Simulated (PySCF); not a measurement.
**Shifts of the heteroatoms**

Numbering as in the mapped SMILES `[F:1][c:2]1[cH:3][cH:4][cH:5][n:6][c:7]1[F:8]`. Each H is labelled by its parent atom.

- PBE0/pcSseg-1 with gauge-including orbitals
- structure optimised with GFN2-xTB
- code: PySCF 2.14
- one conformer, no relativistic terms, isolated molecule

Problem. What are the $^{19}$F shifts?

Solution. 
```csv
atoms,environment,σ (ppm),δ (ppm)
F8,aryl fluorine,258.6,-87.3
F1,aryl fluorine,318.8,-141.7
```

Shieldings were converted by a linear fit to measured shifts: $^{19}$F (scatter 6.0 ppm rms, 7.0 ppm with the 5 outliers that the fit left out vs CFCl3, solution or neat liquid, with a term for F on sp3 carbon). Occasional misses reach two or three times the rms, and more in compound classes unlike the fitted ones.

On a 600 MHz spectrometer $^{19}$F resonates near 564.6 MHz, so 1 ppm is 564.6 Hz.

Problem. What are the $^{15}$N shifts?

Solution. 
```csv
atoms,environment,σ (ppm),δ (ppm)
N6,pyridine-type ring nitrogen,-59.2,-93.5
```

Shieldings were converted by a linear fit to measured shifts: $^{15}$N (scatter 6.3 ppm rms vs CH3NO2, solution or neat liquid). A few per cent of atoms miss by over 2 rms, more outside the fitted compound classes.

On a 300 MHz spectrometer $^{15}$N resonates near 30.4 MHz, so 1 ppm is 30.4 Hz.

Time and hardware: the PBE0/pcSseg-1 NMR shielding run behind this (11 atoms in its input) needed 16 s (wall time) on one thread (processor not recorded).
